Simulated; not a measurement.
Series: Si29H36 with surface Si-H replaced by Si-NH2. All species are isolated molecules in the gas phase. Each species was relaxed from one start; no search for lower structures was made at this level. All members: neutral, multiplicity 1. Level: PBE0-D3(BJ)/def2-SVP // PBE-D3(BJ)/def2-SVP.  Orbital energies are measured against the vacuum level.

```tsv
species	k (number of NH2 groups)	HOMO (eV)
Si29H36 nanodot	0	-7.17
Si29H35(NH2)1 nanodot, groups spread as far apart as possible	1	-6.75
Si29H34(NH2)2 nanodot, groups spread as far apart as possible	2	-6.62
Si29H32(NH2)4 nanodot, groups spread as far apart as possible	4	withheld
Si29H30(NH2)6 nanodot, groups spread as far apart as possible	6	-6.24
Si29H27(NH2)9 nanodot, groups spread as far apart as possible	9	-6.06
```

Fit HOMO = a + b·x to the 5 complete rows by least squares, with x = k, the number of NH2 groups. Give a, b and the rms residual, and predict the withheld value.

Means of the 5 rows: x̄ = 3.6, ȳ = -6.568 eV. Σ(x − x̄)² = 57.2 and Σ(x − x̄)(y − ȳ) = 6.254, so b = 0.109 and a = ȳ − b·x̄ = -6.960 eV. The rms residual is 0.127 eV. At x = 4 the line gives -6.52 eV. The run for Si29H32(NH2)4 nanodot, groups spread as far apart as possible gave -6.54 eV, so the line is off by 0.02 eV, within twice the rms residual.

Codes: unnamed code.
